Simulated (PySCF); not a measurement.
The multiplicity was assumed; other spin states weren't computed. The geometry has D3d symmetry (within 0.05 Å) and had no frequency check at the DFT level, so a distortion to lower symmetry isn't ruled out.

B3LYP has the VWN-RPA correlation part, as in Gaussian. Delta-SCF ions had no search for a lower state. Excitations are Tamm–Dancoff values on a coarser integration grid. The basis has no diffuse functions, so Rydberg states are missing or too high.

## Ga6N6 cluster started as a hexagonal prism (charge 0, multiplicity 1)

Calculation: B3LYP-D3(BJ)/def2-SVP in PySCF.

The HOMO is -6.18 eV and the dipole moment comes out as 0.00 D. The LUMO is -4.42 eV. The HOMO–LUMO gap comes out as 1.76 eV. The S1 excitation (TDA) comes out as 0.91 eV, the S1 oscillator strength comes out as 0.000 and the T1 excitation (TDA) is 0.75 eV. The S1–T1 gap (TDA) is 0.16 eV, the vertical ionisation energy (Delta-SCF) comes out as 7.77 eV and the vertical electron affinity (Delta-SCF) comes out as 2.87 eV. The total energy is -11876.2061 Ha. The cost is very roughly 30 core-minutes.

```xyz
12

Ga     1.7524    -0.0025     0.9684
N      1.0095     1.7429     1.0343
Ga    -0.8740     1.5167     0.9718
N     -2.0142     0.0005     1.0343
Ga    -0.8765    -1.5174     0.9684
N      1.0066    -1.7469     1.0304
N      2.0142    -0.0005    -1.0343
Ga     0.8765     1.5174    -0.9684
N     -1.0067     1.7469    -1.0304
Ga    -1.7524     0.0025    -0.9684
N     -1.0095    -1.7429    -1.0343
Ga     0.8740    -1.5167    -0.9718
```
Charge 0, spin multiplicity 1.
